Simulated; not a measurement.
Species: C3H4N2, charge 0, singlet. C3H4N2 (SMILES c1cn[nH]c1).
B3LYP-D3(BJ)/def2-TZVP minimum from the program:
```xyz
9

C      0.0606     1.1839     0.1566
C      1.1223     0.2849    -0.0753
N      0.6900    -0.9637    -0.2029
N     -0.6429    -0.8722    -0.0544
C     -1.0676     0.3947     0.1632
H      0.1097     2.2492     0.2981
H      2.1765     0.4956    -0.1538
H     -1.1989    -1.7069    -0.1124
H     -2.1086     0.6317     0.3019
```

Property: atomisation energy (electronic, to ground-state atoms), in kcal/mol. UHF or UKS for unpaired electrons; spin-orbit terms are left out. CBS(X,Y): correlation extrapolated as X^-3, Hartree-Fock from the larger set. A bracket is a step between two methods taken in the basis named. Functionals run without relativity, which enters their misses. 'core' is core correlation in cc-pwCVTZ, 'X2C' scalar relativity in cc-pVTZ-DK, both at CCSD(T). For partners of very few electrons the exact lower level stands in for a higher one.

CCSD(T)/CBS(cc-pVTZ,cc-pVQZ) + [CCSDT(Q) - CCSD(T)]/cc-pVDZ + core + X2C gives 940.8 kcal/mol.

Q: What does PBE/def2-TZVPD give here, and how do the other levels compare?

A: PBE gives 984.6 kcal/mol, 43.8 kcal/mol above it. Differences of the others: r2SCAN/def2-TZVPD 2.1; PBE0/def2-TZVPD 13.0; wB97M-V/def2-TZVPD 4.8; CCSD(T)/CBS(cc-pVTZ,cc-pVQZ) + core + X2C -1.0 kcal/mol. Nearer than PBE: r2SCAN/def2-TZVPD, PBE0/def2-TZVPD, wB97M-V/def2-TZVPD, CCSD(T)/CBS(cc-pVTZ,cc-pVQZ) + core + X2C.
